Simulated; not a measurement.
Reactions of C₄H₉Cl₃Ge, SMILES `C[C](C)(C)[Ge]([Cl])([Cl])[Cl]`.

Isolated molecules relaxed with PBE0-D4/def2-TZVP; ΔE leaves out vibrations. CCSD(T)/CBS is the MP2 limit (def2-TZVPP, def2-QZVPP) plus CCSD(T) − MP2 in def2-TZVPP, frozen cores. This one scheme is used for every species, atoms too. For atomizations the MP2-based limit and the directly extrapolated one differ by several kJ/mol either way, and by 10 to 25 for some Ge, Se and Sn compounds, so smaller differences from it don't rank the levels. Open shells (•) are unrestricted, without spin–orbit coupling. Spin–orbit coupling would lower the free atoms: a little for C, Cl; clearly for Ge. def2 core potentials past Kr. For Ge, I outer-core shells are correlated without core-valence functions, so the limit isn't a true one: a few kJ/mol of doubt a bond, and 10 to 20 or more in all where bonds break to atoms. Scalar relativity is left out up to krypton. One conformer a species, not always the lowest.

Question: Order these by ΔE at CCSD(T)/CBS, lowest first. (An estimate is asked.)
A. `C[C](C)(C)[Ge]([Cl])([Cl])[Cl]` → 4 C• + 3 Cl• + Ge• + 9 H•
B. `C[C](C)(C)[Ge]([Cl])([Cl])[Cl]` → `[Cl][Ge][Cl]` + `CC(C)(C)Cl`
C. `C[C](C)(C)[Ge]([Cl])([Cl])[Cl]` + HCl → `[Cl][Ge]([Cl])([Cl])[Cl]` + `CC(C)C`
D. `C[C](C)(C)[Ge]([Cl])([Cl])[Cl]` + H₂ → `[Cl][GeH]([Cl])[Cl]` + `CC(C)C`
E. `C[C](C)(C)[Ge]([Cl])([Cl])[Cl]` + HI → `[Cl][Ge]([Cl])([Cl])[I]` + `CC(C)C`
F. `C[C](C)(C)[Ge]([Cl])([Cl])[Cl]` + `CCCCO` → `CCCCOC(C)(C)C` + `[Cl][GeH]([Cl])[Cl]`
G. `C[C](C)(C)[Ge]([Cl])([Cl])[Cl]` + `OCC(F)(F)F` → `FC(F)(F)C[O][Ge]([Cl])([Cl])[Cl]` + `CC(C)C`
H. `C[C](C)(C)[Ge]([Cl])([Cl])[Cl]` + `BNCC=C` → `BN(CC=C)C(C)(C)C` + `[Cl][GeH]([Cl])[Cl]`

Answer: E (-55.5 kJ/mol), C (-40.1 kJ/mol), G (-8.9 kJ/mol), D (+1.2 kJ/mol), F (+71.1 kJ/mol), H (+81.7 kJ/mol), B (+168.0 kJ/mol), A (+6363.3 kJ/mol).

Largest T1 diagnostic: 0.013, for `[Cl][Ge][Cl]`.

Wall times of runs on species here (2 to 15 atoms): CCSD(T)/def2-QZVPP single point (4 runs), 0.15 to 16 s each on 2 to 4 threads; PBE0-D4/def2-TZVP vibrational analysis (13 runs), 0.15 s to 3.7 min each on 2 to 4 threads, plus one NVIDIA H100 GPU for one of the runs. They ran on various AMD EPYC, Arm Neoverse and Intel Xeon processors (where recorded). Some hosts and some GPUs were shared, so the times are rough. The program was a development build.
